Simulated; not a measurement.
Minus the highest occupied eigenvalue as an estimate of the ionisation energy, Hg to Hg19+. The LB94 potential has the -1/r tail that LDA and GGA lack but no energy functional. All-electron calculation, scalar-relativistic Kohn-Sham, LB94 model potential, spin-polarised, spherical densities, finite nucleus; open shells are filled with parallel spins first (spin-orbit coupling, left out, can overturn this in heavy ions); Fermi nuclear charge, rms radius 5.4648 fm. Program: a radial shooting solver on a logarithmic mesh with Libxc functionals.

species           configuration     HOMO  -e(HOMO) (eV)  <r> (bohr)  IE, NIST (eV)       kind
Hg                         [Hg]       6s         12.058        2.57         10.438       exp.
Hg+          [Xe] 4f14 5d10 6s1    6s up         21.016        2.42         18.757       exp.
Hg2+             [Xe] 4f14 5d10       5d         36.440        1.44          34.49       exp.
Hg3+              [Xe] 4f14 5d9  5d down         50.595        1.38           48.6       exp.
Hg4+              [Xe] 4f14 5d8  5d down         65.747        1.33           61.2       exp.
Hg5+              [Xe] 4f14 5d7  5d down         81.813        1.29           76.6       exp.
Hg6+              [Xe] 4f14 5d6  5d down         98.767        1.26             93       exp.
Hg7+              [Xe] 4f14 5d5    5d up         117.63        1.24            114     theory
Hg8+              [Xe] 4f14 5d4    5d up         135.81        1.21            134     theory
Hg9+              [Xe] 4f14 5d3    5d up         154.63        1.18            153     theory
Hg10+             [Xe] 4f14 5d2    5d up         174.09        1.15            173     theory
Hg11+             [Xe] 4f14 5d1    5d up         194.19        1.13            193  semi-emp.
Hg12+                 [Xe] 4f14       5p         284.74       0.953            277  semi-emp.
Hg13+    [Kr] 4d10 4f14 5s2 5p5  5p down         308.70       0.940            307     theory
Hg14+    [Kr] 4d10 4f14 5s2 5p4  5p down         333.25       0.927            332     theory
Hg15+    [Kr] 4d10 4f14 5s2 5p3    5p up         359.13       0.919            357     theory
Hg16+    [Kr] 4d10 4f14 5s2 5p2    5p up         384.33       0.908            402     theory
Hg17+    [Kr] 4d10 4f14 5s2 5p1    5p up         410.07       0.896            429     theory
Hg18+        [Kr] 4d10 4f14 5s2       5s         500.39       0.816            477     theory
Hg19+        [Kr] 4d10 4f13 5s2  5s down         532.68       0.804            530     theory

Reference values: NIST Atomic Spectra Database (exp. = measured, semi-emp. = semi-empirical, theory = theoretical value adopted there). Open shells are spherical and high-spin; term and fine-structure splittings are not resolved. Spin-orbit splitting is averaged out at the scalar-relativistic level.

Run times: 20 timed runs behind this took 0.3 to 5.6 s of wall time each (median 0.34 s), on one thread (processor not recorded).
